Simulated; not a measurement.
The system is a negatively charged boron–vacancy (BV⁻) centre in a hydrogen-terminated nanodiamond model, C33BH36, in its triplet state. By single points with B3LYP-D3(BJ)/def2-SVP the triplet is the lowest of the spin states computed. This state lies 0.41 eV below the broken-symmetry singlet at the restricted geometry. The geometry has C3v symmetry (within 0.05 Å) and had no frequency check at the DFT level, so a distortion to lower symmetry isn't ruled out.

B3LYP has the VWN-RPA correlation part, as in Gaussian. 

Cartesian coordinates (Å):
```xyz
70

B     -1.0338    -1.0327     1.0320
C     -1.0516     1.0193    -1.0178
C      1.0184    -1.0523    -1.0188
C      1.0184     1.0180     1.0534
C     -1.8298    -1.8270    -0.0883
C     -1.8150    -0.0035    -1.8140
C     -1.8293     0.0869     1.8276
C     -1.8149     1.8145     0.0059
C     -0.0057    -1.8146    -1.8142
C      0.0856    -1.8287     1.8277
C     -0.0051     1.7851    -1.7828
C     -0.0055     1.8128     1.8167
C      1.8124    -1.8160     0.0051
C      1.7844    -0.0056    -1.7834
C      1.8126    -0.0066     1.8162
C      1.7844     1.7838     0.0077
C     -2.7114    -0.8819    -0.9201
C     -2.7112     0.9197     0.8836
C     -0.8853    -2.7094    -0.9197
C     -0.8853    -0.8840    -2.6824
C     -0.8850     0.9178     2.7111
C     -0.8850     2.6820     0.8870
C      0.9166    -2.7110     0.8830
C      0.9171    -0.8851     2.7109
C      0.8730     0.8734    -2.6624
C      0.8732     2.6638    -0.8704
C      2.6808    -0.8870     0.8863
C      2.6637     0.8718    -0.8707
C     -3.5754     0.0081    -0.0073
C      0.0035    -3.5745    -0.0070
C     -0.0010    -0.0002    -3.5634
C      0.0042     0.0044     3.5751
C     -0.0009     3.5639     0.0041
C      3.5633    -0.0032     0.0033
H     -2.5070    -2.5040     0.4926
H     -2.5010     0.5356    -2.5365
H     -2.5066    -0.4943     2.5042
H     -2.5011     2.5374    -0.5323
H      0.5322    -2.5017    -2.5364
H     -0.4968    -2.5055     2.5038
H     -0.5346     2.4931    -2.4902
H      0.5325     2.5343     2.5045
H      2.5350    -2.5029    -0.5328
H      2.4924    -0.5347    -2.4911
H      2.5354     0.5307     2.5033
H      2.4925     2.4908     0.5376
H     -3.3835    -1.4748    -1.5878
H     -3.3829     1.5871     1.4772
H     -1.4785    -3.3809    -1.5877
H     -1.5302    -1.5279    -3.3242
H     -1.4781     1.5853     3.3831
H     -1.5300     3.3228     1.5318
H      1.5831    -3.3838     1.4762
H      1.5836    -1.4790     3.3831
H      1.5246     1.5248    -3.2904
H      1.5247     3.2923    -1.5212
H      3.3224    -1.5320     1.5306
H      3.2927     1.5230    -1.5213
H     -4.2443     0.6384    -0.6366
H     -4.2342    -0.6274     0.6276
H      0.6309    -4.2475    -0.6349
H     -0.6343    -4.2290     0.6299
H      0.6379    -0.6302    -4.2229
H     -0.6310     0.6385    -4.2230
H      0.6322     0.6325     4.2473
H     -0.6328    -0.6323     4.2306
H      0.6379     4.2228     0.6348
H     -0.6308     4.2241    -0.6341
H      4.2230     0.6346     0.6341
H      4.2227    -0.6333    -0.6357
```
Charge -1, spin multiplicity 3.

**Question.** Predict the highest occupied spin orbital and total energy from B3LYP-D3(BJ)/def2-SVP // PBE-D3(BJ)/def2-SVP.

**Answer.** 
The highest occupied spin orbital is -0.11 eV and the total energy comes out as -35465.62 eV.
